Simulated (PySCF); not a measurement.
# Electron correlation in Cf (californium, neutral)

[Rn] 5f9 7s2 7p1, one real determinant (an excited configuration). Calculation: PySCF 2.14, in cc-pVDZ-X2C (9s8p6d4f1g, 100 functions); the spin-free X2C one-electron Hamiltonian (Gaussian nucleus). Frozen: [Xe] 4f14 5d10; 20 electrons correlated.

```json
{"level": "CCSD", "correlation energy (mhartree)": "-585.10"}
{"level": "(T)", "correlation energy (mhartree)": "-19.08"}
{"level": "CCSD(T)", "correlation energy (mhartree)": "-604.18"}
```

Diagnostics: T1 = 0.035, D1 = 0.1825, largest double amplitude 0.109.

Q: Is a single reference adequate?

A: Not fully. The real determinant used has ⟨L²⟩ near 26 against 42 for a pure I term, so it mixes terms. Spin-orbit coupling, absent here, splits the open shell strongly. T1 exceeds 0.03, a sign that the reference determinant is poor.

The basis was made for the ground configuration and has no added diffuse functions, which can raise the energy of the promoted electron.

The reference is one real determinant that mixes LS terms of this configuration.
